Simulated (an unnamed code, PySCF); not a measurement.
Donor–acceptor adduct: BFH2 (SMILES BF) (first 4 atoms) with H2O (SMILES O); geometry from B3LYP-D3(BJ)/def2-TZVP, rigid monomers moved along the line of their centres of mass till B1···O5 is 2.46 Å.
(charge 0, multiplicity 1):
```xyz
7

B     -0.32078     0.54307     1.32238
F     -0.58586    -0.69213     0.77600
H      0.71386     1.04777     0.98143
H     -1.28113     1.23265     1.53136
O      0.29479     0.17987     3.67789
H      1.03957    -0.43755     3.65181
H     -0.45317    -0.29802     4.06358
```

Interaction energies are E(AB) − E(A) − E(B) at the monomers' geometry in the complex; basis-set methods are counterpoise corrected.

Programs: unnamed code (Gaussian orbitals); PySCF for the dispersion terms. Values without a source in brackets are computed.

Question: One of these levels gives -7.75 kcal/mol for the interaction energy. Name it.
(A) HF/aug-cc-pVDZ
(B) B3LYP/def2-TZVPPD
(C) r2SCAN-D3(BJ)/def2-TZVPPD

Answer: B, B3LYP/def2-TZVPPD. The others give -6.84 (HF/aug-cc-pVDZ), -10.02 (r2SCAN-D3(BJ)/def2-TZVPPD)

The unnamed code is a first-principles code.
